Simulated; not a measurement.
Exchange energies: the exact (Fock) value of the Kohn-Sham orbitals and density-functional approximations, in hartree. Species: Kr3+ [Ar] 3d10 4s2 4p3; Gd3+ [Xe] 4f7. All-electron calculation, non-relativistic Kohn-Sham, exchange-only LDA, spin-polarised, spherical densities, point nucleus. Program: a radial shooting solver on a logarithmic mesh with Libxc functionals. Every spin shell is full or empty, so the densities are truly spherical. Functionals are evaluated on that one density, not self-consistently.

functional      Kr3+      Gd3+
exact       -92.6390  -235.622
LDA          -87.519   -225.72
B88          -92.733   -236.00
PW91         -92.688   -235.93
PW86         -92.700   -235.18
OPTX         -93.503   -239.57
SOGGA        -90.310   -231.08
B86b         -92.730   -235.88
EV93         -92.686   -234.87
TPSS         -92.570   -235.00
revTPSS      -91.918   -233.69
SCAN         -92.887   -236.06
MS2          -92.263   -234.35
TASK         -90.414   -230.98
MVS          -92.689   -235.93

Of two timed runs behind this, the shorter took 0.38 s of wall time and the longer 0.53 s, on one thread (processor not recorded).
